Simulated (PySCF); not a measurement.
## Spinor energies of Md⁶⁵⁺ (mendelevium, charge +65)

Start: [Kr]. Calculated with PySCF 2.14 in an uncontracted even-tempered set (17 s from 5.3 bohr⁻², ratio 2.6; 16 p from 6.9 bohr⁻², ratio 2.6; 11 d from 6.9 bohr⁻², ratio 2.6; 5 f from 7.1 bohr⁻², ratio 2.8): generalised Hartree-Fock with the X2C-1e Hamiltonian and a Gaussian nucleus; spin-orbit coupling (SO) screened by Boettger's factors.

```
spinor shell  electrons  ε, screened SO (eV)  weight of nominal j (screened SO)  rms radius, screened SO (bohr)
       1s1/2          2            -150460.5                              1.000                          0.0131
       2s1/2          2             -32620.8                              1.000                          0.0533
       2p1/2          2             -31682.6                              1.000                          0.0442
       2p3/2          4             -25521.0                              1.000                          0.0550
       3s1/2          2             -11389.3                              1.000                           0.135
       3p1/2          2             -10973.2                              1.000                           0.127
       3p3/2          4              -9451.1                              1.000                           0.147
       3d3/2          4              -8835.3                              1.000                           0.127
       3d5/2          6              -8541.2                              1.000                           0.131
       4s1/2          2              -5428.6                              1.000                           0.272
       4p1/2          2              -5232.4                              1.000                           0.267
       4p3/2          4              -4718.1                              1.000                           0.294
```

```json
{"quantity": "E (hartree)", "screened SO": "-32128.16105"}
{"quantity": "M_J", "screened SO": "0"}
{"quantity": "⟨J²⟩", "screened SO": "0.000"}
{"quantity": "⟨L²⟩", "screened SO": "0.340"}
{"quantity": "⟨S²⟩", "screened SO": "0.340"}
```

Breit and QED terms are absent; they matter most for the inner s and p1/2 levels.

Densities and radii are taken from the X2C orbitals without a picture-change correction, which distorts them close to the nucleus.

Cost: the PySCF run behind this needed 18 s of wall time on one thread of Arm Neoverse V2. The host was shared with other jobs. Work shared with other runs, such as the integrals, isn't counted.
